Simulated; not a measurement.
C6H10F2Ge (`C=C[CH2][Ge]([F])([F])[CH2]C=C`), relaxed with RKS PBE-D4/def2-SVP from a rough embedded geometry. The force threshold is 0.03 eV/Å; the program also tests the step.

Total charge 0; spin multiplicity 1.

Start:

```xyz
19

C    -0.462   -2.696    1.282
C    -0.398   -2.020    0.100
C    -1.290   -0.852   -0.239
Ge   -0.871    0.677    0.749
F    -1.125    0.483    2.471
F    -1.780    2.093    0.163
C     1.064    1.076    0.478
C     1.382    1.123   -0.973
C     1.011    2.154   -1.804
H    -1.175   -2.309    2.021
H     0.204   -3.455    1.485
H     0.285   -2.391   -0.660
H    -2.355   -1.089   -0.023
H    -1.210   -0.633   -1.355
H     1.362    2.047    0.966
H     1.634    0.297    0.943
H     1.994    0.355   -1.409
H     0.431    2.989   -1.377
H     1.300    2.152   -2.819
```

Q: How much energy does the relaxation release, and in how many steps? (Best estimate.)

A: The calculation gave: 12.86 kcal/mol, in 17 steps, 2 of them rejected.

Q: Which bonds change most? (Best estimate.)

A: the program gave: C3–Ge4 from 1.869 to 1.966 Å; C1–H11 from 1.030 to 1.100 Å; C9–H19 from 1.056 to 1.101 Å; C7–H16 from 1.071 to 1.109 Å.

Q: Give the relaxed structure. (An estimate is asked.)

A: The calculation gave: 
```xyz
19

C    -0.340   -2.842    1.024
C    -0.462   -1.961    0.014
C    -1.507   -0.890   -0.083
Ge   -0.868    0.759    0.777
F    -1.186    0.602    2.502
F    -1.896    2.099    0.278
C     0.999    1.323    0.526
C     1.421    1.100   -0.895
C     1.324    2.004   -1.889
H    -1.049   -2.852    1.870
H     0.474   -3.582    1.044
H     0.283   -1.986   -0.803
H    -2.437   -1.156    0.461
H    -1.770   -0.638   -1.130
H     1.020    2.395    0.810
H     1.613    0.752    1.251
H     1.809    0.092   -1.133
H     0.941    3.023   -1.706
H     1.633    1.760   -2.916
```
